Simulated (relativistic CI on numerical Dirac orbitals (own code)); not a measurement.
# Sg⁵⁶⁺: q coefficients and field-shift factors

These numbers are calculated, not measured: Dirac-Coulomb-Breit CI, KLI orbitals optimised for each configuration, derivatives by finite differences, unscaled Slater integrals, QED left out (own radial code, finite nucleus).

Configurations in the expansion (outside the closed core [Ar] 3d10 4p6 4d10): 4s2 4f4, 4s2 4f3 5s, 4s2 4f3 5p, 4s2 4f2 5s2, 4s 4f5, 4f4 5s2. Levels of other configurations are missing.

With x = (α/α₀)² − 1 an excitation energy changes as ω = ω₀ + qx; K = 2q/ω₀ is the relative enhancement. Terms are leading LS components, so labels can repeat. The field-shift factor is F = δν/δ⟨r²⟩ for the transition from the lowest level.

Lowest level 4s2 4f4 3H_4.

```csv
Level,ω₀ (cm⁻¹),q (cm⁻¹),K,F (GHz/fm²)
4s2 4f4 3F_2,59473,-3806,-0.128,1.91
4s2 4f4 3P_0,187526,5246,0.056,10.1
4s2 4f4 5I_5,220628,240900,2.18,58.8
4s2 4f4 5I_4,254283,233200,1.83,58.8
4s2 4f4 5F_1,269247,239400,1.78,60.5
4s2 4f4 3K_6,272289,243000,1.78,62.1
4s2 4f4 3L_7,279872,233400,1.67,60.8
4s2 4f4 3M_8,284358,227200,1.6,60
4s2 4f4 3G_3,284832,236400,1.66,61
4s2 4f4 5G_2,289888,237100,1.64,61.3
4s2 4f4 5G_3,298128,239100,1.6,62
4s2 4f4 3P_2,312256,243400,1.56,63.7
4s2 4f4 3I_5,333293,239300,1.44,64.2
```

At this charge energies of transitions that change n are usually good to better than 1 %, and those within a shell (Δn = 0) to a few per cent.
